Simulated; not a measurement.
Co(NCS)2(py)2 (C₁₂H₁₀CoN₄S₂) was relaxed with PBE-D4 (def2-SVP) in these states: neutral doublet, neutral quartet. The geometries follow in no particular order.

A:

```xyz
29

Co   -1.0552   -0.4650    0.6743
N    -0.8139   -0.4163    2.5385
C    -0.7324   -0.4343    3.7418
S    -0.5908   -0.4452    5.3426
N    -2.4516   -1.0283   -0.4510
C    -3.3818   -1.4094   -1.1176
S    -4.6032   -1.9078   -2.0352
N     0.5311   -1.5395    0.0250
C     1.6073   -1.7269    0.8238
C     2.7105   -2.4862    0.4212
C     2.7026   -3.0749   -0.8525
C     1.5812   -2.8853   -1.6745
C     0.5159   -2.1135   -1.2003
H     1.5528   -1.2573    1.8186
H     3.5610   -2.6141    1.1065
H     3.5549   -3.6799   -1.1966
H     1.5225   -3.3345   -2.6766
H    -0.3952   -1.9462   -1.7964
N    -0.7422    1.4521    0.1102
C    -1.2168    1.9070   -1.0728
C    -1.0432    3.2319   -1.4850
C    -0.3553    4.1211   -0.6451
C     0.1278    3.6478    0.5846
C    -0.0864    2.3090    0.9270
H    -1.7634    1.1715   -1.6840
H    -1.4502    3.5571   -2.4537
H    -0.2051    5.1702   -0.9409
H     0.6636    4.3079    1.2823
H     0.2556    1.8890    1.8862
```

B:

```xyz
29

Co    1.0909   -0.7317   -0.2829
N     0.4185   -1.7502   -1.6620
C    -0.3153   -2.0882   -2.5588
S    -1.2605   -2.5861   -3.7617
N     2.2471   -0.0371    0.9710
C     2.6100    0.5527    1.9597
S     3.1472    1.3284    3.2625
N    -0.1886   -1.3440    1.0333
C    -0.6893   -2.6036    0.9972
C    -1.5907   -3.0714    1.9579
C    -1.9996   -2.2146    2.9900
C    -1.4812   -0.9114    3.0205
C    -0.5764   -0.5131    2.0337
H    -0.3547   -3.2290    0.1568
H    -1.9652   -4.1024    1.8856
H    -2.7106   -2.5556    3.7576
H    -1.7639   -0.1990    3.8088
H    -0.1289    0.4905    2.0359
N     0.7751    0.9501   -1.1857
C     1.7407    1.8983   -1.2700
C     1.5369    3.1071   -1.9417
C     0.2957    3.3560   -2.5452
C    -0.7001    2.3722   -2.4539
C    -0.4255    1.1836   -1.7737
H     2.6876    1.6656   -0.7614
H     2.3531    3.8422   -1.9832
H     0.1073    4.2998   -3.0786
H    -1.6900    2.5126   -2.9116
H    -1.1696    0.3784   -1.7001
```

**Question.** Judge from the bond lengths which geometry belongs to which state (an estimate).

**Answer.** A is the neutral quartet (Co1–N19 2.023 Å, Co1–N8 2.023 Å, Co1–N2 1.880 Å); B is the neutral doublet (Co1–N19 1.935 Å, Co1–N8 1.935 Å, Co1–N2 1.842 Å).

Cost: of two timed runs behind this (PBE-D4/def2-SVP relaxation; inputs of 29 atoms), the shorter needed 3.4 min of wall time and the longer 3.5 min, on one NVIDIA H100 GPU, with 2 threads of AMD EPYC 7R13. Launch command: `dft run in.yaml --threads 2 --pin off --events-out ev --progress --plain --max-ram 32768MiB --backend cuda --devices 0, --max-vram 18GiB`. The hosts and some GPUs were shared with other jobs. The program was a development build.
